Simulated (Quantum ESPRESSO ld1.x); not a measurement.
Q: The aim is neutral uranium in [Rn] 5f3 6d1 7s2. This ld1.x (Quantum ESPRESSO 7.5) run was made with `OMP_NUM_THREADS=1 ld1.x < ld1.in > ld1.out`. Can the result be used? Name any fault.

```
 &input
    zed=92.0,
    iswitch=1,
    rel=1,
    lsd=1,
    dft='PW',
    config='[Rn] 5f3 6d1 7s2',
    tr2=1e-2,
    prefix='ld1',
    max_out_wfc=37,
    file_charge='ld1.rho',
 /
```

Output (excerpt):

```
     Program LD1 v.7.5 starts

     --------------------------- All-electron run ----------------------------

     scalar relativistic calculation

     atomic number is 92.00
     dft =PW   lsd =1 sic =0 latt =0  beta=0.20 tr2=1.0E-02
     Exchange-correlation= PW
                           (   1   4   0   0   0   0   0)
     mesh =2141 r(mesh) =  99.30654 a.u. xmin = -8.00 dx = 0.00800
     1 Ry =  13.60569312 eV, c = 137.03599908

     n l     nl                  e(Ry)          e(Ha)          e(eV)
     1 0     1S 1( 1.00)     -8527.5706     -4263.7853   -116023.5093
     2 0     2S 1( 1.00)     -1594.5816      -797.2908    -21695.3878
     2 1     2P 1( 3.00)     -1324.3643      -662.1822    -18018.8949
     3 0     3S 1( 1.00)      -402.6442      -201.3221     -5478.2538
     3 1     3P 1( 3.00)      -327.6833      -163.8417     -4458.3589
     4 0     4S 1( 1.00)      -102.4916       -51.2458     -1394.4689
     4 1     4P 1( 3.00)       -78.0037       -39.0019     -1061.2947
     3 2     3D 1( 5.00)      -262.8016      -131.4008     -3575.5975
     5 0     5S 1( 1.00)       -22.7309       -11.3655      -309.2701
     5 1     5P 1( 3.00)       -15.1505        -7.5753      -206.1333
     4 2     4D 1( 5.00)       -53.4347       -26.7174      -727.0163
     6 0     6S 1( 1.00)        -3.4963        -1.7481       -47.5694
     5 2     5D 1( 5.00)        -7.2104        -3.6052       -98.1030
     4 3     4F 1( 7.00)       -27.3885       -13.6942      -372.6389
     6 1     6P 1( 3.00)        -1.6888        -0.8444       -22.9771
     5 3     5F 1( 3.00)        -0.2158        -0.1079        -2.9364
     6 2     6D 1( 1.00)        -0.1700        -0.0850        -2.3132
     7 0     7S 1( 1.00)        -0.3160        -0.1580        -4.2997
     1 0     1S 2( 1.00)     -8527.5707     -4263.7854   -116023.5104
     2 0     2S 2( 1.00)     -1594.5796      -797.2898    -21695.3612
     2 1     2P 2( 3.00)     -1324.3626      -662.1813    -18018.8717
     3 0     3S 2( 1.00)      -402.6254      -201.3127     -5477.9975
     3 1     3P 2( 3.00)      -327.6639      -163.8320     -4458.0947
     4 0     4S 2( 1.00)      -102.4765       -51.2383     -1394.2642
     4 1     4P 2( 3.00)       -77.9898       -38.9949     -1061.1056
     3 2     3D 2( 5.00)      -262.7857      -131.3928     -3575.3810
     5 0     5S 2( 1.00)       -22.6636       -11.3318      -308.3535
     5 1     5P 2( 3.00)       -15.0643        -7.5321      -204.9596
     4 2     4D 2( 5.00)       -53.4196       -26.7098      -726.8101
     6 0     6S 2( 1.00)        -3.3727        -1.6864       -45.8885
     5 2     5D 2( 5.00)        -7.1037        -3.5518       -96.6508
     4 3     4F 2( 7.00)       -27.3676       -13.6838      -372.3545
     6 1     6P 2( 3.00)        -1.5805        -0.7903       -21.5040
     5 3     5F 2( 0.00)        -0.1002        -0.0501        -1.3634
     6 2     6D 2( 0.00)        -0.1125        -0.0562        -1.5300
     7 0     7S 2( 1.00)        -0.2771        -0.1386        -3.7707

     final scf error:  9.6E-03 reached in   5 iterations

     Etot =  -55921.317949 Ry,  -27960.658975 Ha, -760848.291050 eV
     Total magnetization:    4.00 Bohr mag.

     Ekin =   65863.993407 Ry,   32931.996704 Ha,  896125.282152 eV
     Encl = -141685.136230 Ry,  -70842.568115 Ha,-1927724.483629 eV
     Eh   =   20815.932820 Ry,   10407.966410 Ha,  283215.194012 eV
     Exc  =    -916.107946 Ry,    -458.053973 Ha,  -12464.283585 eV
```

A: No (inaccurate). The line at issue: tr2=1e-2. The cycle stops early, after 5 iterations, and the energy is off by +4.495 hartree against the sound run. The sound input gives -27965.154 hartree.

Timing: of two timed runs behind this (1 unconverged or failed), the shorter lasted 1 s of wall time and the longer 1.3 s, on one thread (processor not recorded).
